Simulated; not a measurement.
Results of a calculation; reference values are marked as such.
All-electron atom: the californium ion Cf2+ in [Rn] 5f9 7p1 (not the ground configuration).

Level of theory: Dirac Kohn-Sham, PBEsol, spin-unpolarised, spherical densities, point nucleus; open shells fill j = l - 1/2 first (a radial shooting solver on a logarithmic mesh with Libxc functionals).

Energy parts (eV):
| part | energy |
|---|---|
| total | -900708.43 |
| kinetic | 1150491.06 |
| electron-nucleus | -2367505.09 |
| Hartree | 330759.97 |
| exchange-correlation | -14454.38 |

Orbitals (lengths in bohr, moments of r in powers of bohr; r(90%) holds 90 % of the orbital's charge):
orbital,occ.,eigenvalue (eV),r(90%),small-component weight
1s1/2,2,-135432.6,0.0231,1.48e-01
2s1/2,2,-25935.14,0.0813,3.54e-02
2p1/2,2,-25047.21,0.0700,3.56e-02
2p3/2,4,-19776.63,0.0848,2.92e-02
3s1/2,2,-6691.225,0.198,1.23e-02
3p1/2,2,-6289.866,0.190,1.22e-02
3p3/2,4,-5055.213,0.217,1.03e-02
3d3/2,4,-4440.356,0.193,1.02e-02
3d5/2,6,-4199.846,0.201,9.79e-03
4s1/2,2,-1780.901,0.413,4.56e-03
4p1/2,2,-1597.263,0.415,4.46e-03
4p3/2,4,-1265.096,0.468,3.73e-03
4d3/2,4,-979.3822,0.471,3.52e-03
4d5/2,6,-919.8688,0.486,3.35e-03
4f5/2,6,-543.3410,0.482,3.01e-03
4f7/2,8,-527.0293,0.489,2.94e-03
5s1/2,2,-422.1426,0.831,1.56e-03
5p1/2,2,-347.5883,0.865,1.46e-03
5p3/2,4,-262.9440,0.980,1.19e-03
5d3/2,4,-154.9255,1.10,9.76e-04
5d5/2,6,-142.3468,1.14,9.17e-04
5f5/2,6,-25.6927,1.78,4.84e-04
5f7/2,3,-23.9697,1.84,4.60e-04
6s1/2,2,-76.6039,1.83,3.84e-04
6p1/2,2,-54.3348,2.06,3.10e-04
6p3/2,4,-40.5402,2.42,2.24e-04
7p1/2,1,-13.1341,5.34,4.62e-05
7p3/2,0,-11.3332,6.01,3.74e-05

The highest occupied level is 7p1/2 at -13.134 eV. The density falls to 0.001 e/bohr^3 at r = 4.47 bohr. Summed over all electrons, <r^2> = 65.19 bohr^2, which gives a Langevin (diamagnetic) susceptibility term of -51.6 x 10^-6 cm^3/mol.

The calculation behind this took 0.32 s of wall time on one thread of Arm Neoverse N1. The host was shared with other jobs.
